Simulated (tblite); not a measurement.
C$_{6}$H$_{4}$Cl, charge +1, singlet, geometry from GFN2-xTB (a state made from the parent by changing its charge); GFN1-xTB with ALPB(water) run with tblite.

The tblite input:
```
$ tblite run mol.xyz --method gfn1 --charge 1 --spin 0 --alpb water --json tblite.json --no-restart

# file mol.xyz
11

Cl     1.93825069     1.04882747     0.02645322
C      0.45458217     0.24089651     0.00614659
C      0.46445102    -1.19249117    -0.00999275
C     -0.76461497    -1.66688391    -0.02461017
C     -2.01873151    -1.25018804    -0.02933668
C     -1.96135740     0.16892572    -0.01285265
C     -0.78457867     0.88006295     0.00404910
H      1.38960991    -1.74343539    -0.00926089
H     -2.94210276    -1.79994508    -0.04250556
H     -2.92020087     0.67064053    -0.01439491
H     -0.81607190     1.96074060     0.01603603
```

The log (banner, timings and long lists left out):

```
xTB calculator
 | screened Coulomb repulsion
 | Coulomb electrostatics
 |  * isotropic Klopman-Ohno-Mataga-Nishimoto electrostatics
 |  * onsite third-order electrostatics
 | DFT-D3(BJ) dispersion correction
 | Interactions (3)
 | [1] alpb/gbsa reaction field model
 | [2] cds contribution to solvation
 | [3] empirical free energy shift and standard state/solvent correction

halogen bonding energy    0.0000000000000E+00 Eh
repulsion energy          3.0079885164811E-01 Eh
dispersion energy        -5.1720206444458E-03 Eh
interaction energy       -4.3416235629845E-04 Eh
number of electrons       3.4000000000000E+01 e
integral cutoff           1.9731147476801E+01 bohr

------------------------------------------------------------
  cycle        total energy    energy error   density error
------------------------------------------------------------
      1     -18.55318263625  -1.8848375E+01   6.4784498E-01
      2     -18.57159802292  -1.8415387E-02   3.7987027E-01
      3     -18.55444737356   1.7150649E-02   1.1404298E-01
      4     -18.57644769443  -2.2000321E-02   7.8888729E-03
      5     -18.57658692168  -1.3922725E-04   1.8756688E-03
      6     -18.57659570535  -8.7836649E-06   4.5395728E-04
      7     -18.57659599899  -2.9364117E-07   1.8473241E-04
      8     -18.57659599856   4.3227644E-10   9.6491359E-05
      9     -18.57659601070  -1.2144749E-08   1.6177987E-05
------------------------------------------------------------

electronic energy        -1.8871788679349E+01 Eh
total energy             -1.8576596010702E+01 Eh

Post processing:
 | Mayer-Wiberg bond orders

[Info] JSON dump of results written to 'tblite.json'
```
